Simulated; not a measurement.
Values are calculated unless marked as measured or tabulated.
A nucleus of charge 97.6 with 96 electrons, configuration [Rn] 5f9 7s1.

Level of theory: Dirac Kohn-Sham, BLYP, spin-unpolarised, spherical densities, finite nucleus; open shells fill j = l - 1/2 first; Fermi nuclear charge, rms radius 5.82 fm (estimated from 0.836 A^(1/3) + 0.57 fm) (a radial shooting solver on a logarithmic mesh with Libxc functionals).

Energy parts (eV):
part                       energy
total                  -890465.49
kinetic                1127298.91
electron-nucleus      -2331215.92
Hartree                 328036.57
exchange-correlation    -14585.06

Orbitals (lengths in bohr, moments of r in powers of bohr; r(90%) holds 90 % of the orbital's charge):
orbital  occ.  eigenvalue (eV)  r(90%)  small-component weight
1s1/2       2        -133761.0  0.0233                1.46e-01
2s1/2       2        -25571.14  0.0819                3.49e-02
2p1/2       2        -24744.19  0.0705                3.52e-02
2p3/2       4        -19586.65  0.0851                2.90e-02
3s1/2       2        -6585.088   0.199                1.21e-02
3p1/2       2        -6199.600   0.191                1.21e-02
3p3/2       4        -4992.942   0.218                1.02e-02
3d3/2       4        -4381.772   0.194                1.01e-02
3d5/2       6        -4145.652   0.202                9.70e-03
4s1/2       2        -1743.647   0.416                4.49e-03
4p1/2       2        -1565.128   0.417                4.40e-03
4p3/2       4        -1241.230   0.470                3.69e-03
4d3/2       4        -957.5843   0.474                3.47e-03
4d5/2       6        -899.3342   0.489                3.31e-03
4f5/2       6        -525.6343   0.486                2.97e-03
4f7/2       8        -509.7165   0.493                2.90e-03
5s1/2       2        -406.9802   0.839                1.53e-03
5p1/2       2        -334.2626   0.873                1.43e-03
5p3/2       4        -252.1790   0.987                1.17e-03
5d3/2       4        -145.3652    1.11                9.58e-04
5d5/2       6        -133.1489    1.15                9.00e-04
6s1/2       2         -68.8253    1.86                3.72e-04
6p1/2       2         -47.2672    2.10                2.98e-04
6p3/2       4         -34.2668    2.49                2.13e-04
5f5/2       6         -18.4698    1.86                4.60e-04
5f7/2       3         -16.8612    1.94                4.36e-04
7s1/2       1         -13.8537    4.80                5.54e-05

The highest occupied level is 7s1/2 at -13.854 eV. Summed over all electrons, <r^2> = 64.54 bohr^2, which gives a Langevin (diamagnetic) susceptibility term of -51.1 x 10^-6 cm^3/mol. The density falls to 0.001 e/bohr^3 at r = 4.29 bohr.

The calculation behind this needed 0.22 s on one thread (processor not recorded).
